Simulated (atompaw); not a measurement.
Logarithmic derivatives: boron (B), PAW (atompaw)

* Element: boron
* Generator: atompaw 4.2.0.5
* Type: PAW
* Functional: PBE
* Relativity: scalar-relativistic
* Frozen core: [He]
* Valence charge: 3
* Reference configuration: 2s2 2p1
* Partial waves: 2s (bound): rc 3.00 bohr; 2s channel at 0.05 Ry: rc 3.00 bohr; 2p (bound): rc 3.00 bohr; 2p channel at 3.35 Ry: rc 3.00 bohr; 3d channel at -0.15 Ry: rc 3.00 bohr; 3d channel at 2.15 Ry: rc 3.00 bohr
* Local potential: bessel scheme, radius 2.80 bohr
* Core correction: smooth core density matched at 2.40 bohr
* Augmentation charge: sinc compensation charge, radius 1.60 bohr; PAW radius 3.00 bohr; waves and projectors: custom polynom2 7 10 vanderbiltortho

The phase is arctan(r·u′/u) with u = r·R(r), unwrapped; energies in Ry, scanned from -3 to 5 Ry. A pole is an energy at which the radial function vanishes at the test radius. The pseudo phase is shifted by a multiple of π to meet the all-electron one at the reference energy, and phase errors are pseudo minus all-electron; the curves can meet again beyond the range given. Levels narrower than the energy grid can be missing from the lists of poles.

**Question.** For each channel, where are the poles, and over which energies does the pseudopotential scatter like the atom?

**Answer.**

```json
{"channel": "s", "radius (bohr)": "3.02", "reference energy (Ry)": "-0.69", "poles, all-electron": "-0.39, 3.73", "poles, pseudo": "-0.39, 3.77", "unbroken range about the reference energy with phases within 0.05 rad": "the whole range", "phase error 1 Ry above the reference energy (rad)": "+0.000"}
{"channel": "p", "radius (bohr)": "3.02", "reference energy (Ry)": "-0.27", "poles, all-electron": "0.10, 3.53", "poles, pseudo": "0.27, 3.54", "unbroken range about the reference energy with phases within 0.05 rad": "-0.3 to -0.1", "phase error 1 Ry above the reference energy (rad)": "+0.205"}
{"channel": "d", "radius (bohr)": "3.02", "reference energy (Ry)": "-0.15", "poles, all-electron": "2.27", "poles, pseudo": "2.27", "unbroken range about the reference energy with phases within 0.05 rad": "below 3.7", "phase error 1 Ry above the reference energy (rad)": "+0.005"}
```

Phases in the d channel:

```
E (Ry)  all-electron  pseudo
 -3.00         1.389   1.390
 -2.52         1.375   1.376
 -2.04         1.357   1.357
 -1.56         1.332   1.332
 -1.08         1.297   1.297
 -0.60         1.242   1.242
 -0.12         1.142   1.142
  0.36         0.892   0.893
  0.84        -0.079  -0.074
  1.32        -1.161  -1.159
  1.80        -1.448  -1.447
  2.28        -1.573  -1.573
  2.76        -1.663  -1.662
  3.24        -1.765  -1.756
  3.72        -1.952  -1.907
  4.20        -2.677  -2.310
  4.68        -4.127  -3.606
```

Time and hardware: the atompaw run behind this took 1.3 s of wall time on one thread (processor not recorded).
